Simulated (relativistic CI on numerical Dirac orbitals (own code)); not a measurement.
# Electric-dipole lines of Pa⁵⁶⁺

Computed by Dirac-Coulomb-Breit CI, orbitals from a KLI potential per configuration, model QED, unscaled Slater integrals (own radial code, finite nucleus).

Configuration list (outside the closed core [Ar] 3d10): 4s2.4p5, 4s.4p6, 4s2.4p4.4d, 4s2.4p4.4f, 4s.4p5.4d, 4s.4p5.4f, 4s2.4p3.4d.4f, 4p6.4d, 4s.4p4.4d2, 4p6.4f, 4s.4p4.4f2, 4p5.4d2, 4p4.4d3, 4p4.4d2.4f. Double excitations out of closed p, d and f shells are left out; levels of such configurations are missing from the list, as are those of other unlisted configurations, and high levels can miss mixing partners.

| λ vac (nm) | Lower | Upper | A (s⁻¹) | log gf | S velocity/length |
| --- | --- | --- | --- | --- | --- |
| 2.3555 | 4s2.4p5 2P°_3/2 [1] | 4s2.4p4.4d 2S_1/2 [21] | 1.09e+13 | 0.26 | 0.88 |
| 2.3615 | 4s2.4p5 2P°_3/2 [1] | 4s2.4p4.4d 2P_3/2 [20] | 7.22e+12 | 0.38 | 0.83 |
| 2.3664 | 4s2.4p5 2P°_3/2 [1] | 4s2.4p4.4d 2D_5/2 [19] | 7.28e+12 | 0.56 | 0.88 |
| 2.3849 | 4s2.4p5 2P°_1/2 [10] | 4s2.4p4.4d 2D_3/2 [89] | 5.57e+12 | 0.28 | 0.87 |
| 2.6287 | 4s2.4p4.4d 4D_3/2 [2] | 4s.4p5.4d 2P°_1/2 [46] | 3.09e+12 | -0.19 | 1.05 |
| 2.6365 | 4s2.4p4.4d 2F_7/2 [7] | 4s.4p5.4d 2F°_7/2 [54] | 1.29e+12 | 0.03 | 1.09 |
| 2.6429 | 4s2.4p4.4d 4D_5/2 [3] | 4s.4p5.4d 2D°_3/2 [48] | 2.82e+12 | 0.07 | 1.06 |
| 2.6461 | 4s2.4p4.4d 4F_9/2 [8] | 4s.4p5.4d 2F°_7/2 [54] | 3.18e+12 | 0.43 | 1.05 |
| 2.6553 | 4s2.4p4.4d 4P_1/2 [4] | 4s.4p5.4d 2P°_1/2 [46] | 3.05e+12 | -0.19 | 1.06 |
| 2.6601 | 4s2.4p4.4d 2F_7/2 [5] | 4s.4p5.4d 2F°_5/2 [47] | 4.04e+12 | 0.41 | 1.06 |
| 2.7039 | 4s2.4p4.4d 2D_5/2 [13] | 4s.4p5.4d 2P°_3/2 [68] | 3.98e+12 | 0.24 | 1.08 |
| 2.7147 | 4s2.4p4.4d 2G_7/2 [18] | 4s.4p5.4d 2F°_5/2 [192] | 3.85e+12 | 0.41 | 1.05 |
| 2.7154 | 4s2.4p4.4d 2D_5/2 [11] | 4s.4p5.4d 2D°_5/2 [56] | 3.42e+12 | 0.36 | 1.13 |
| 2.7223 | 4s2.4p4.4d 2P_1/2 [9] | 4s.4p5.4d 2D°_3/2 [52] | 2.33e+12 | 0.01 | 1.07 |
| 2.7297 | 4s2.4p4.4d 2D_3/2 [6] | 4s.4p5.4d 2D°_3/2 [48] | 2.51e+12 | 0.05 | 1.14 |
| 2.7336 | 4s2.4p4.4d 2D_3/2 [6] | 4s.4p5.4d 2F°_5/2 [47] | 1.76e+12 | 0.07 | 1.11 |
| 2.7365 | 4s2.4p4.4d 2F_7/2 [7] | 4s.4p5.4d 4D°_7/2 [51] | 1.01e+12 | -0.04 | 1.08 |
| 2.7408 | 4s2.4p4.4d 4D_3/2 [2] | 4s.4p5.4d 4D°_5/2 [44] | 8.56e+11 | -0.24 | 1.07 |
| 2.7467 | 4s2.4p4.4d 4F_9/2 [8] | 4s.4p5.4d 4D°_7/2 [51] | 9.76e+11 | -0.05 | 1.09 |
| 2.7570 | 4s2.4p4.4d 2F_7/2 [7] | 4s.4p5.4d 2D°_5/2 [50] | 2.39e+12 | 0.21 | 1.10 |
| 2.7676 | 4s2.4p4.4d 4D_5/2 [3] | 4s.4p5.4d 4D°_5/2 [44] | 1.99e+12 | 0.14 | 1.08 |
| 2.7766 | 4s2.4p4.4d 2F_7/2 [5] | 4s.4p5.4d 4F°_7/2 [45] | 2.33e+12 | 0.33 | 1.13 |
| 2.8152 | 4s2.4p4.4d 2F_7/2 [7] | 4s.4p5.4d 4F°_9/2 [49] | 6.33e+11 | -0.12 | 1.04 |
| 2.8247 | 4s2.4p5 2P°_3/2 [1] | 4s.4p6 2S_1/2 [14] | 2.80e+12 | -0.17 | 1.08 |
| 2.8260 | 4s2.4p4.4d 4F_9/2 [8] | 4s.4p5.4d 4F°_9/2 [49] | 2.11e+12 | 0.40 | 1.15 |
| 2.8318 | 4s2.4p4.4d 2D_5/2 [13] | 4s.4p5.4d 2F°_7/2 [54] | 1.25e+12 | 0.08 | 1.19 |
| 3.8655 | 4s.4p6 2S_1/2 [14] | 4s.4p5.4d 2P°_3/2 [68] | 1.67e+12 | 0.17 | 0.89 |
| 3.8680 | 4s2.4p4.4d 2G_7/2 [18] | 4s2.4p4.4f 2H°_9/2 [106] | 7.96e+11 | 0.25 | 1.23 |
| 3.8755 | 4s2.4p4.4d 2F_7/2 [5] | 4s2.4p4.4f 2G°_9/2 [26] | 8.11e+11 | 0.26 | 1.23 |
| 3.8836 | 4s2.4p4.4d 4D_5/2 [3] | 4s2.4p4.4f 4F°_7/2 [24] | 5.31e+11 | -0.02 | 1.17 |
| 3.8886 | 4s2.4p4.4d 4D_3/2 [2] | 4s2.4p4.4f 2F°_5/2 [22] | 3.72e+11 | -0.30 | 1.13 |
| 3.8916 | 4s2.4p4.4d 2D_3/2 [6] | 4s2.4p4.4f 2F°_5/2 [27] | 6.02e+11 | -0.09 | 1.16 |
| 4.0033 | 4s2.4p5 2P°_1/2 [10] | 4s2.4p4.4d 2P_1/2 [41] | 2.94e+12 | 0.15 | 0.74 |
| 4.0834 | 4s2.4p5 2P°_1/2 [10] | 4s2.4p4.4d 2D_3/2 [40] | 2.02e+12 | 0.31 | 0.78 |
| 4.1173 | 4s2.4p5 2P°_3/2 [1] | 4s2.4p4.4d 2D_5/2 [13] | 1.75e+12 | 0.43 | 0.81 |
| 4.1225 | 4s2.4p4.4f 2F°_7/2 [34] | 4s2.4p3.4d.4f 2G_9/2 [146] | 9.65e+11 | 0.39 | 0.71 |
| 4.1235 | 4s2.4p4.4f 2G°_9/2 [26] | 4s2.4p3.4d.4f 2H_11/2 [122] | 1.38e+12 | 0.62 | 0.75 |
| 4.1359 | 4s2.4p4.4f 2G°_9/2 [28] | 4s2.4p3.4d.4f 4G_11/2 [136] | 7.07e+11 | 0.34 | 0.76 |
| 4.1402 | 4s2.4p4.4f 4F°_7/2 [24] | 4s2.4p3.4d.4f 4F_9/2 [115] | 8.89e+11 | 0.36 | 0.75 |
| 4.1703 | 4s2.4p4.4f 4G°_11/2 [30] | 4s2.4p3.4d.4f 4H_13/2 [135] | 1.03e+12 | 0.57 | 0.76 |
| 4.1865 | 4s2.4p5 2P°_3/2 [1] | 4s2.4p4.4d 2P_3/2 [12] | 1.28e+12 | 0.13 | 0.70 |
| 4.3978 | 4s2.4p4.4d 4D_7/2 [29] | 4s2.4p4.4f 4F°_9/2 [117] | 6.80e+11 | 0.29 | 1.16 |
| 4.4273 | 4s2.4p4.4d 4F_9/2 [8] | 4s2.4p4.4f 4G°_11/2 [30] | 5.98e+11 | 0.32 | 1.24 |
| 4.4308 | 4s2.4p4.4d 2F_7/2 [7] | 4s2.4p4.4f 2G°_9/2 [28] | 4.87e+11 | 0.16 | 1.20 |
| 4.4497 | 4s2.4p4.4d 2D_5/2 [11] | 4s2.4p4.4f 2F°_7/2 [38] | 4.75e+11 | 0.05 | 1.19 |

Terms are leading LS components. Brackets give the number of a level in order of energy, since labels repeat. The list gives strong lines, with weight on those to low levels, among the lowest 200 of 2463 levels, so that lines to higher ones, which can be the strongest, are missing. Levels whose partners in the same complex of configurations lie outside the list can be far off, and so can their lines. Rates are taken at the computed energies, electric ones in the length gauge. A velocity-to-length ratio far from 1 marks an uncertain rate.

At this charge energies of transitions that change n are usually good to better than 1 %, and those within a shell (Δn = 0) to a few per cent.

LS names give the leading component of a level, which can be under half, so a name can repeat, a term be missing and a line seem to break the LS rules.

Time and hardware: the calculation behind this took 1.7 s of wall time on one thread of Arm Neoverse V1. The host was shared with other jobs, which can slow a run.
